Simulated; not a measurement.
Charge is removed step by step from the 6p down level of neutral roentgenium, starting from [Hg] 5f14 6p(up 3, down 3) 6d10 7s1. Calculated with a radial shooting solver on a logarithmic mesh with Libxc functionals: scalar-relativistic Kohn-Sham, PBEsol, spin-polarised, spherical densities, finite nucleus; open shells are filled with parallel spins first (spin-orbit coupling, left out, can overturn this in heavy ions); Fermi nuclear charge, rms radius 6.05 fm (estimated from 0.836 A^(1/3) + 0.57 fm).

removed (e)  E - E(0) (eV)  eigenvalue (eV)  E minus straight line (eV)
0                    0.000          -56.115                       0.000
0.1                  5.655          -57.207                      -0.520
0.2                 11.420          -58.322                      -0.930
0.3                 17.297          -59.457                      -1.227
0.4                 23.289          -60.613                      -1.410
0.5                 29.397          -61.788                      -1.476
0.6                 35.624          -62.980                      -1.424
0.7                 41.970          -64.190                      -1.253
0.8                 48.439          -65.417                      -0.959
0.9                 55.030          -66.659                      -0.542
1                   61.747          -67.916                       0.000

Removing the whole electron costs 61.747 eV by Delta-SCF, against 56.115 eV from minus the eigenvalue at the starting occupation. Slater's transition state (half an electron removed) gives 61.788 eV. Integrating minus the eigenvalue over the occupation (Janak's theorem) gives 61.863 eV. In this scalar-relativistic scheme the density is built from large components alone, so the theorem holds only approximately. The mean slope of the eigenvalue, de/dn, is 11.8 eV per electron.

Cost: 11 timed runs behind this took 0.37 to 0.51 s of wall time each (median 0.4 s), on one thread (processor not recorded).
